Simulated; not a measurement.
Reactions of C$_{2}$H$_{5}$BFN (`C=C(N)BF`).

Isolated molecules relaxed with PBE0-D4/def2-TZVP; ΔE leaves out vibrations. CCSD(T)/CBS adds triple-zeta CCSD(T) − MP2 to the extrapolated MP2 energy (def2 sets, frozen cores). This one scheme is used for every species, atoms too. Functionals use def2-TZVPP. Open shells (•) are unrestricted, without spin–orbit coupling. Spin–orbit coupling would lower the free atoms: a little for B, C, F. One conformer a species, not always the lowest.

```csv
reaction,CCSD(T)/CBS(def2) (kcal/mol)
`C=C(N)BF` → B• + 2 C• + F• + 5 H• + N•,972.7
`C=C(N)BF` → `C=NB(C)F`,?
`C=C(N)BF` + H₂O → `C=C(O)BF` + NH₃,6.0
`C=C(N)BF` + H₂S → `C=C(N)S` + `BF`,17.7
`C=C(N)BF` + `BO` → `BOC(=C)N` + `BF`,22.9
```

Task: Fill in the missing values. (Estimate.)

Result: Computed: `C=C(N)BF` → `C=NB(C)F`: -21.6 kcal/mol.

Largest T1 diagnostic: 0.014, for `BOC(=C)N`.

Wall-clock times of runs on species here: CCSD(T)/def2-TZVPP single point (10 runs), 0.3 s to 2.3 min each. They ran on 2 to 4 threads of various AMD EPYC and Arm Neoverse processors (where recorded). Some shared hosts; development build.
